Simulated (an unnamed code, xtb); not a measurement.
Isomers of C3H4BFO3 in order of energy

3 gas-phase structures of C3H4BFO3, from a drawn sample of its isomers (lower ones may exist). Each was relaxed with GFN2-xTB:

A. `B[C@@]1(F)COC(=O)O1`, a singlet
B. `B[C@@H]1OC(=O)O[C@H]1F`, a singlet
C. `B[C@@H]1OC(=O)O[C@@H]1F`, a singlet

Question: Make a reasoned guess at their ranking by r2SCAN-D4/def2-SVP single-point energy.

Answer: Calculated order at r2SCAN-D4/def2-SVP: C (0.0), B (2.6), A (5.5) kcal/mol.

Energies above the lowest of each column, in kcal/mol; the last columns are at PBE0-D3(BJ)/def2-SVP geometries:

```
structure  GFN2-xTB  HF/STO-3G  r2SCAN-D4/def2-SVP  PBE0-D3(BJ)/def2-SVP  CCSD(T)/def2-SVP + ΔMP2/def2-TZVPP
        C       0.0        0.0                 0.0                   0.0                                 0.0
        B       0.3        1.4                 2.6                   2.6                                 2.1
        A       2.3        1.9                 5.5                   5.6                                 4.8
```

Every level run on C puts it lowest or level with the lowest. Flexible structures stand in one conformer each, not always the lowest. ΔMP2 is the change of the MP2 energy from the smaller to the larger basis.

Programs: unnamed code, xtb 6.7.1.

Wall-clock times with 12 atoms in the input: unnamed code (15 runs), 0.69 s to 1.8 min each. They ran on 2 threads of AMD EPYC (Zen 3). Each time covers all that its run computed. The hosts were shared, so the times are rough. The unnamed code was a development build.
